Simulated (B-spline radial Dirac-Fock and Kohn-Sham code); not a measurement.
# X-ray scattering factor of Md⁸⁶⁺

System: mendelevium as Md⁸⁶⁺ in the configuration [Ne] 3s2 3p3.

Calculated with a radial B-spline solver, using Dirac-Fock orbitals of the configuration average with a finite nucleus. f₀ is the Fourier transform of the spherical electron density, S the Waller-Hartree incoherent function, and s = sin θ/λ.

```
s (Å⁻¹)      f₀      S
      0  15.000  0.000
   0.05  14.998  0.003
    0.1  14.992  0.010
   0.15  14.982  0.023
    0.2  14.968  0.040
   0.25  14.951  0.063
    0.3  14.929  0.090
   0.35  14.903  0.122
    0.4  14.874  0.159
   0.45  14.841  0.200
    0.5  14.804  0.246
    0.6  14.720  0.352
    0.7  14.621  0.474
    0.8  14.508  0.611
    0.9  14.383  0.764
      1  14.245  0.929
    1.1  14.095  1.106
    1.2  13.935  1.294
    1.4  13.585  1.695
    1.6  13.202  2.121
    1.8  12.794  2.561
      2  12.367  3.005
    2.5  11.265  4.086
      3  10.187  5.065
    3.5   9.198  5.914
      4   8.335  6.639
      5   6.995  7.814
      6   6.044  8.761
```

f₀ starts at the number of electrons, 15, and has fallen to half at s ≈ 4.62 Å⁻¹. The sum of ⟨r²⟩ over the electrons is 0.1075 bohr².
